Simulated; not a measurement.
Cartesian coordinates in Å:
```
B 0.5556 -0.6502 -1.2485
N -0.0774 0.3539 -0.1395
C -1.3737 -0.1288 0.3527
C 0.8572 0.6006 0.9656
H 1.5865 -0.1252 -1.6178
H 0.7386 -1.6999 -0.6634
H -0.2762 -0.7349 -2.1292
H -0.2322 1.2342 -0.6235
H -2.0458 -0.2544 -0.4938
H -1.2170 -1.1014 0.8183
H -1.8036 0.5652 1.0797
H 1.0699 -0.3534 1.4470
H 0.4330 1.2968 1.6938
H 1.7851 0.9975 0.5585
```

Total charge 0; spin multiplicity 1.

(1) List the CAM-B3LYP/def2-TZVPP orbital energies in eV. (Estimate.)

Answers

(1) Computed: Occupied: -393.57, -280.07, -280.07, -183.36, -28.79, -22.39, -20.68, -17.25, -16.37, -15.11, -13.59, -13.44, -12.86, -12.68, -10.83, -9.21, -9.16. Lowest empty: 1.25, 2.30, 2.79, 2.92, 3.30, 3.80, 3.88, 4.04.
